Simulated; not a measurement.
Gas-phase electronic energies from the program, PBE0-D4/def2-TZVP geometries. CCSD(T)/CBS is the MP2 limit (def2-TZVPP, def2-QZVPP) plus CCSD(T) − MP2 in def2-TZVPP, frozen cores. This one scheme is used for every species. DFT in def2-TZVPP. B3LYP here is the variant with VWN-RPA as its local correlation; programs differ in this. For Ga outer-core shells are correlated without core-valence functions, which leaves a few kJ/mol of doubt a bond. Scalar relativity is left out up to krypton. Each species was taken in one conformer, which may not be the lowest.

`C[O][Ga]([OH])[O]C` + `Cl[SiH](Cl)Cl` → `C[O][GaH][OH]` + `CO[Si](Cl)(Cl)Cl`  (redistribution)

```tsv
level	ΔE (kJ/mol)	difference from CCSD(T)/CBS
PBE-D4	-67.9	-0.1
r2SCAN-D4	-72.5	-4.7
PBE0-D4	-70.3	-2.5
B3LYP-D4	-72.4	-4.6
ωB97X-V	-70.1	-2.3
ωB97M-V	-75.9	-8.1
r2SCAN	-71.5	-3.7
PBE0	-66.6	1.2
MP2/def2-TZVPP	-65.1	2.7
CCSD/def2-TZVPP	-63.8	4.0
CCSD(T)/def2-TZVPP	-63.8	4.0
HF/def2-QZVPP	-66.3	1.5
SCS-MP2/def2-QZVPP	-64.5	3.3
HF/CBS(def2)	-66.4	1.4
MP2/CBS(def2)	-69.2	-1.4
CCSD/CBS(def2)	-67.9	-0.1
CCSD(T)/CBS	-67.8	0
```

Largest T1 diagnostic among the species: 0.015.

The D4 term adds −6.8 kJ/mol with B3LYP and −3.7 kJ/mol with PBE0; it sums over pairs of atoms, weighted by their polarisabilities, and B3LYP, whose exchange is more repulsive, gets the larger term.

CCSD(T)/CBS has its own doubt, a few kJ/mol and more with outer-core shells, so smaller differences from it don't rank the levels.

Wall-clock times of runs on species here (5 to 13 atoms): PBE-D4/def2-TZVPP single point (4 runs), 1.1 to 7 s each on 2 to 4 threads, plus one NVIDIA H100 GPU for one of the runs; PBE0-D4/def2-TZVP vibrational analysis (3 runs), 30 s to 3.6 min each on 2 to 4 threads, plus one NVIDIA H100 GPU for one of the runs. They ran on various AMD EPYC and Arm Neoverse processors. The hosts and some GPUs were shared, and the program was a development build.
